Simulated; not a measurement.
Values are calculated unless marked as measured or tabulated.
Neutral francium, configuration [Rn] 6d0.5 7s0.5 (fractional occupations, a model configuration). Level of theory: Dirac Kohn-Sham, PBE, spin-unpolarised, spherical densities, finite nucleus; open shells fill j = l - 1/2 first; Fermi nuclear charge, rms radius 5.6951 fm (a radial shooting solver on a logarithmic mesh with Libxc functionals).

Radial electron density D(r) = 4 pi r^2 rho(r):

| r (bohr) | D(r) (e/bohr) |
|---|---|
| 0.0008151 | 12.84 |
| 0.0009719 | 16.44 |
| 0.00115 | 20.69 |
| 0.001371 | 26.17 |
| 0.001622 | 32.50 |
| 0.001934 | 40.43 |
| 0.002288 | 49.30 |
| 0.002728 | 59.95 |
| 0.003227 | 71.26 |
| 0.003848 | 83.98 |
| 0.004552 | 96.38 |
| 0.005428 | 108.8 |
| 0.006421 | 119.1 |
| 0.007656 | 127.0 |
| 0.009057 | 130.8 |
| 0.0108 | 130.5 |
| 0.01278 | 126.6 |
| 0.01523 | 120.7 |
| 0.01802 | 116.2 |
| 0.02149 | 116.5 |
| 0.02562 | 124.5 |
| 0.03031 | 138.6 |
| 0.03614 | 155.1 |
| 0.04276 | 165.1 |
| 0.05099 | 163.3 |
| 0.06031 | 150.6 |
| 0.07192 | 136.2 |
| 0.08508 | 133.4 |
| 0.1014 | 145.2 |
| 0.12 | 157.8 |
| 0.1431 | 152.8 |
| 0.1693 | 127.5 |
| 0.2019 | 100.2 |
| 0.2388 | 94.73 |
| 0.2847 | 106.5 |
| 0.3368 | 109.8 |
| 0.4016 | 90.54 |
| 0.4751 | 62.26 |
| 0.5665 | 41.63 |
| 0.6702 | 34.19 |
| 0.7991 | 30.26 |
| 0.9529 | 23.73 |
| 1.127 | 16.38 |
| 1.344 | 10.77 |
| 1.59 | 7.858 |
| 1.896 | 5.965 |
| 2.243 | 4.281 |
| 2.675 | 2.604 |
| 3.164 | 1.394 |
| 3.773 | 0.6603 |
| 4.463 | 0.3396 |
| 5.322 | 0.2026 |
| 6.295 | 0.1394 |
| 7.507 | 0.09184 |
| 8.88 | 0.05631 |
| 10.59 | 0.03082 |
| 12.53 | 0.01610 |
| 14.94 | 0.007401 |
| 17.67 | 0.003042 |
| 21.07 | 0.0009558 |
| 24.92 | 0.0002409 |

D(r) has 4 maxima, at r = 0.00973, 0.0456, 0.127, 0.318 bohr, and minima at 0.0195, 0.0804, 0.228 bohr, inside which lie 2.04, 10.93, 30.10 electrons.

The run behind this took 0.24 s (wall time) on one thread (processor not recorded).
